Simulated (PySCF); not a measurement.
[Re(CH3)6]+: from a saddle point downhill

PySCF 2.14.0, RKS PBE, Re def2-SVP with ECP60, C def2-SVP, H def2-SVP; non-relativistic Hamiltonian with scalar-relativistic core potentials where named; density fitting; no spin-orbit coupling. Relaxed within the symmetry of its start, the geometry (D3h) is

```xyz
25

Re    0.0000    0.0000    0.0000
C     1.6279   -0.1055    1.3691
H     2.2857    0.7654    1.1640
H     1.3400   -0.0869    2.4361
H     2.1678   -1.0541    1.1640
C    -0.7226    1.4626    1.3691
H    -1.8057    1.5968    1.1640
H    -0.5948    1.2039    2.4361
H    -0.1710    2.4044    1.1640
C    -0.9053   -1.3570    1.3691
H    -0.4800   -2.3622    1.1640
H    -0.7452   -1.1171    2.4361
H    -1.9967   -1.3503    1.1640
C     1.6279   -0.1055   -1.3691
H     1.3400   -0.0869   -2.4361
H     2.2857    0.7654   -1.1640
H     2.1678   -1.0541   -1.1640
C    -0.7226    1.4626   -1.3691
H    -0.5948    1.2039   -2.4361
H    -1.8057    1.5968   -1.1640
H    -0.1710    2.4044   -1.1640
C    -0.9053   -1.3570   -1.3691
H    -0.7452   -1.1171   -2.4361
H    -0.4800   -2.3622   -1.1640
H    -1.9967   -1.3503   -1.1640
```

and its lowest harmonic modes are -806, -76, 104, 104, 114, 199 cm⁻¹ (negative: unstable). It was moved along the lowest mode and relaxed again, within the group C3v that the move left.

(1) Where does it end, and how much lower?

(2) How do the contacts change?

(3) Is the end a minimum?

State: singlet.

Answers

(1) In C3v, 1.041 eV lower, after 8 steps:
```xyz
25

Re    0.0000    0.0000    0.2401
C     1.8109   -0.1174    1.2441
H     2.4868    0.7467    1.0907
H     1.4215   -0.0921    2.2910
H     2.3696   -1.0615    1.0907
C    -0.8038    1.6270    1.2441
H    -1.8900    1.7803    1.0907
H    -0.6310    1.2771    2.2910
H    -0.2655    2.5828    1.0907
C    -1.0071   -1.5096    1.2441
H    -0.5967   -2.5269    1.0907
H    -0.7905   -1.1850    2.2910
H    -2.1040   -1.5214    1.0907
C     1.5091   -0.0978   -1.3348
H     1.1465   -0.0743   -2.3737
H     2.1777    0.7672   -1.1515
H     2.0605   -1.0419   -1.1515
C    -0.6698    1.3558   -1.3348
H    -0.5089    1.0301   -2.3737
H    -1.7533    1.5024   -1.1515
H    -0.1279    2.3054   -1.1515
C    -0.8393   -1.2580   -1.3348
H    -0.6376   -0.9558   -2.3737
H    -0.4244   -2.2696   -1.1515
H    -1.9326   -1.2635   -1.1515
```

(2) 
| contact | saddle (Å) | end (Å) |
| --- | --- | --- |
| Re1–C2 (CH3) | 2.130 | 2.074 |
| Re1–C6 (CH3) | 2.130 | 2.074 |
| Re1–C10 (CH3) | 2.130 | 2.074 |
| Re1–C14 (CH3) | 2.130 | 2.183 |
| Re1–C18 (CH3) | 2.130 | 2.183 |
| Re1–C22 (CH3) | 2.130 | 2.183 |


(3) No, 3 of the modes stay unstable (below −25 cm⁻¹); lowest modes -120, -29, -29, 83, 201, 208 cm⁻¹.

Time and hardware: 4 timed runs behind this (inputs of 25 atoms) took 1.9 to 7.7 min of wall time each, on 4 threads of Arm Neoverse V2. The hosts were shared, so the times are rough.
